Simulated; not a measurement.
The numbers below are computed, except where a source is named.
Rn LXXV, configuration [Ne] 3s1.75 4s0.25 (fractional occupations, a model configuration). Level of theory: scalar-relativistic Kohn-Sham, PBE, spin-polarised, spherical densities, finite nucleus; open shells are filled with parallel spins first (spin-orbit coupling, left out, can overturn this in heavy ions); Fermi nuclear charge, rms radius 5.6915 fm (a radial shooting solver on a logarithmic mesh with Libxc functionals).

Local quantities along the radius. ELF = 1/(1 + alpha^2) is the electron localisation function; alpha = (tau - tau_W)/tau_unif compares the Pauli kinetic energy density with that of the uniform gas (summed over spins); 4 pi r^2 rho is in e/bohr; s = |grad rho|/(2 (3 pi^2)^(1/3) rho^(4/3)) is the reduced gradient. tau is taken from the large components.

r (bohr)    ELF    alpha  4 pi r^2 rho       s
0.00117   1.000  0.01790         19.33  0.8543
0.001475  1.000  0.01987         26.32  0.7747
0.00186   0.999  0.02265         35.32  0.7142
0.002346  0.999  0.02665         46.57  0.6706
0.002958  0.999  0.03261         60.04  0.6426
0.003731  0.998  0.04181         75.25  0.6293
0.004705  0.997  0.05678         91.06  0.6307
0.005934  0.993  0.08259         105.5  0.6471
0.007483  0.983   0.1302         115.9  0.6791
0.009437  0.952   0.2244         119.6  0.7246
0.0119    0.851   0.4190         115.5  0.7719
0.01501   0.609   0.8007         105.8  0.7832
0.01893   0.360    1.333         97.11  0.6858
0.02387   0.307    1.504         97.88  0.4707
0.0301    0.469    1.063         112.2  0.3119
0.03796   0.719   0.6259         132.2  0.3181
0.04788   0.844   0.4304         138.9  0.4385
0.06038   0.850   0.4209         117.7  0.6402
0.07614   0.675   0.6944         76.33  0.9249
0.09603   0.246    1.753         40.53   1.139
0.1211    0.163    2.264         24.14  0.9488
0.1527    0.491    1.018         17.01   1.043
0.1926    0.350    1.362         9.237   1.702
0.2429    0.053    4.212         3.725   2.301
0.3063    0.147    2.404         1.626   2.640
0.3863    0.675   0.6946        0.5508   5.166
0.4872    0.921   0.2927       0.08007   13.97
0.6144    0.957   0.2114      0.003703   51.61

On this mesh the ELF has minima near r = 0.024, 0.11, 0.24 bohr, which separate the shells, and maxima near 0.054 (0.86), 0.17 (0.56).

The run behind this took 0.09 s of wall time on one thread (processor not recorded).
